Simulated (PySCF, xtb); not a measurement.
C3H9FSi, SMILES CC[Si@H](C)F.

GFN2-xTB in xtb at its own geometry gives an orbital gap of 6.31 eV and a dipole moment of 2.08 D.

The structure is a stationary point at PBE0-D3(BJ)/def2-SVP. The structure was generated by enumeration; whether it is a known compound was not checked. The values are those of a single conformer.

**Question.** What does PBE0/def2-TZVP in PySCF give? (An estimate is asked for; the answer gives what the named calculation found.)

**Answer.** gap 9.11 eV (levels -8.35 and 0.76 eV), dipole 1.97 D.
